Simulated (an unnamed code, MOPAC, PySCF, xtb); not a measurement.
Dimer: AsH3 (SMILES [AsH3]) (first 4 atoms) with H4OSi (SMILES O[SiH3]); geometry from B3LYP-D3(BJ)/def2-TZVP, rigid monomers moved along the line of their centres of mass till As1···H7 is 2.37 Å.
(charge 0, multiplicity 1):
```xyz
10

As    -0.371    -0.127    -0.245
H     -1.827    -0.187    -0.675
H      0.150    -0.509    -1.620
H     -0.257     1.365    -0.515
O      0.678    -1.307     2.663
Si     0.555    -0.048     3.720
H      0.419    -1.139     1.748
H      1.440     1.083     3.341
H      0.960    -0.572     5.040
H     -0.833     0.476     3.796
```

| level | interaction energy (kJ/mol) | minus MP2/CBS(def2-SVPD, def2-TZVPPD) + ΔCCSD(T)/def2-SVPD | cost |
|---|---|---|---|
| AM1 | 4.5 | 12.0 | - |
| PM7 | 7.3 | 14.8 | - |
| GFN1-xTB | -17.2 | -9.6 | - |
| GFN2-xTB | -8.2 | -0.6 | - |
| HF/6-31G* | 8.8 | 16.3 | - |
| HF/def2-TZVPPD | 6.6 | 14.2 | - |
| B3LYP/def2-TZVPPD | -2.9 | 4.6 | ×1 |
| B3LYP-D4/def2-TZVPPD | -11.8 | -4.3 | ×1 |
| PBE0/def2-TZVPPD | -7.9 | -0.4 | ×1 |
| PBE0-D3(BJ)/def2-TZVPPD | -13.2 | -5.7 | ×1 |
| MP2/6-31G* (no counterpoise) | -7.5 | 0.0 | - |
| MP2/def2-TZVPPD | -7.8 | -0.3 | ×0.8 |
| CCSD/def2-SVPD | -2.0 | 5.5 | - |
| MP2/CBS(def2-SVPD, def2-TZVPPD) + ΔCCSD(T)/def2-SVPD | -7.5 | 0.0 | ×5 |

 The comparison column counts from a level with limits of its own.

The rows run from -17.2 (GFN1-xTB) to 8.8 kJ/mol (HF/6-31G*). The dispersion term adds -8.9 in B3LYP-D4, -5.3 in PBE0-D3(BJ).

Monomers are frozen at their geometry in the pair; levels with a basis set take the counterpoise correction. Rows marked so take none.

Cores are frozen in the correlated methods. Filled d and f shells under p-block atoms count as core. CBS(a, b) extrapolates the correlation energy as X⁻³ and adds the Hartree–Fock energy of set b. Rows in 6-31G* carry no dispersion term and start afresh at each structure (6-31G* with six Cartesian d functions); the Pople sets are all-electron and without relativity. MP2/6-31G* freezes PySCF's default core, which leaves 3d correlated. The state reached by AM1, PM7 isn't checked; PM7 holds dispersion and hydrogen-bond terms.

Programs: unnamed code; MOPAC for AM1, PM7 (differences of heats of formation); PySCF for 6-31G* rows, the dispersion terms; xtb for the GFN methods. Values without a source in brackets are computed.

Costs are rough ratios of core time to PBE/def2-TZVPPD (about 10 s over the structures, on one shared machine); a dash marks a level with no comparable run of its own.
